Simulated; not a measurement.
Reactions of `BrC1BC1`.

Program: an electronic-structure code. Geometries: PBE0-D4/def2-TZVP. ΔE: electronic, gas phase. CCSD(T)/CBS adds triple-zeta CCSD(T) − MP2 to the extrapolated MP2 energy (def2 sets, frozen cores). This one scheme is used for every species, atoms too. Functionals use def2-TZVPP. B3LYP here is the variant with VWN-RPA as its local correlation; programs differ in this. Open shells (•) are unrestricted, without spin–orbit coupling. Spin–orbit coupling would lower the free atoms: a little for B, C; clearly for Br. Elements past krypton have def2 core potentials. Bonds to Br, I are less sure, by a few kJ/mol each and by 10 to 20 or more in all where they break to atoms, as the def2 sets lack core-valence functions. Scalar relativity is left out up to krypton. Each species was taken in one conformer, which may not be the lowest.

```
                          reaction  ωB97M-V (kJ/mol)  LDA (SPW92) (kJ/mol)  B3LYP-D4 (kJ/mol)  B2PLYP (kJ/mol)
            `BrC1BC1` → `BC(=C)Br`               -49                   -26                -64              -63
  `BrC1BC1` + H₂O → `OC1BC1` + HBr                40                    34                 41               43
             `BrC1BC1` → `BrB1CC1`              -136                  -140               -134             -137
   `BrC1BC1` + HI → `IC1BC1` + HBr               -13                   -17                -14              -14
`BrC1BC1` → B• + Br• + 2 C• + 4 H•              2918                  3360               2907             2879
```

(1) Give the CCSD(T)/CBS values in the same order. (An estimate is asked.)

Largest T1 diagnostic: 0.014, for B•.

Results:

(1) The calculation gave: -60, 50, -137, -21, 2895 kJ/mol.

Wall times of runs on species here (2 to 9 atoms): PBE0-D4/def2-TZVPP single point (8 runs), 0.2 to 4 s each; B97M-V/def2-TZVPP single point (8 runs), 0.55 to 14 s each; PBE0-D4/def2-TZVP relaxation (8 runs), 0.8 to 48 s each; PBE0-D4/def2-TZVP vibrational analysis (8 runs), 0.8 s to 2.5 min each. They ran on 2 threads of various AMD EPYC and Arm Neoverse processors (where recorded). Some hosts were shared, so the times are rough. The program was a development build.
